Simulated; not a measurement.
The structure below was handed to an optimiser as a first guess. ZnCl2 (intended: bonds Zn1–Cl2, Zn1–Cl3), every atom displaced at random, sigma 0.30 A.

```xyz
3

Zn     0.2777     0.2823     0.1159
Cl     1.6151     0.2154    -1.4372
Cl    -1.8928    -0.4977     1.3213
```
Charge 0, spin multiplicity 3.

Task: What does the optimisation end at, by PBE0/def2-TZVP, unrestricted?

Result: After 13 energy evaluations the energy has fallen by 28.5 kcal/mol and the intended bonds are there. The end point (C2v): minimum.

Final geometry:
Bonds (Å): Zn1–Cl2 2.350, Zn1–Cl3 2.350; angles (°): Cl2–Zn1–Cl3 68.8.

At the end point <S²> = 2.01. The multiplicity was held at 3; other spin states were not computed. This triplet is an excited state: ground-state ZnCl2 is a linear closed-shell singlet. Bonds are judged by distance (1.2 times the sum of covalent radii, 1.32 for bridging hydrogen, 1.5 where pieces are held stiffly; atoms across a flat four-ring of two O, N, S or halogen bridges, and doubly bridged s-block atoms, are not joined).
